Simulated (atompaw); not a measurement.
# neodymium (Nd): PAW (atompaw) pseudisation with PBEsol, scalar-relativistic reference atom.

neodymium, PAW, made with atompaw 4.2.0.5 (PBEsol, scalar-relativistic). Core [Kr] 4d10, reference 4f4 5s2 5p6 5d0 6s2 6p0. Waves: 5s (bound); 6s (bound); 5p (bound); 6p (bound, empty); 5d (bound, empty); 5d channel at 0.85 Ry; 4f (bound); 4f channel at 5.05 Ry. Local part: bessel scheme, radius 2.75 bohr. Core correction: smooth core density matched at 2.60 bohr. Augmentation charge: gaussian compensation charge, radius 2.25 bohr; PAW radius 3.00 bohr; waves and projectors: bloechl.

(1) Estimate the cutoffs (Ry, on a coarse ladder) from which the occupation-weighted sum of valence levels, in a spherical-Bessel basis at the reference potential, stays within 10 and 1 mRy of its value at 400 Ry.

(2) What does a ghost test show?

(3) Is the overlap operator S = 1 + Σ q|β⟩⟨β| positive definite (Bessel basis up to 400 Ry)?

(4) Which valence shell sets the plane-wave cutoff?

Answers

(1) 25 Ry and 35 Ry.

(2) No extra level below or beside the all-electron valence levels (s, p, d, f tested).

(3) Yes: its lowest eigenvalue is 0.42 (s channel).

(4) 4f: its level needs 30 Ry to come within 1 mRy, against 18 Ry for 5p.

Run time: the atompaw run behind this took 14 s (wall time) on one thread (processor not recorded).
